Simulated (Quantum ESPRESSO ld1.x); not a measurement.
Q: Cf19+, configuration [Xe] 4f14 5d10 6s1. All-electron calculation, scalar-relativistic Kohn-Sham, revPBE, spin-unpolarised, spherical densities, point nucleus. Program: ld1.x of Quantum ESPRESSO 7.5. Some entries of the table are withheld. Estimate them.

| orbital | occ. | eigenvalue (eV) | r(max) (bohr) | <1/r> (bohr^-1) |
|---|---|---|---|---|
| 1s | 2 | -136248 | 0.007183 | 139.0 |
| 2s | 2 | -26441.2 | 0.04360 | 32.76 |
| 2p | 6 | -21474.8 | 0.03807 | 26.20 |
| 3s | 2 | -7113.46 | 0.1240 | 11.98 |
| 3p | 6 | -5756.48 | 0.1286 | 10.17 |
| 3d | 10 | -4702.77 | 0.1055 | 9.356 |
| 4s | 2 | -2173.39 | (1) | 5.253 |
| 4p | 6 | -1730.87 | 0.2974 | 4.531 |
| 4d | 10 | -1329.11 | 0.2998 | 4.094 |
| 4f | 14 | -918.948 | (2) | 3.761 |
| 5s | 2 | -792.981 | 0.5589 | 2.458 |
| 5p | 6 | -647.260 | 0.6212 | 2.126 |
| 5d | 10 | -503.396 | 0.6827 | 1.852 |
| 6s | 1 | -385.392 | (3) | 1.292 |

A: 
(1) 4s r(max) (bohr): 0.2751
(2) 4f r(max) (bohr): 0.2567
(3) 6s r(max) (bohr): 1.058

The calculation behind this took 0.82 s (wall time) on one thread of Intel Xeon at 2.6 GHz. The host was shared with other jobs, which can slow a run.
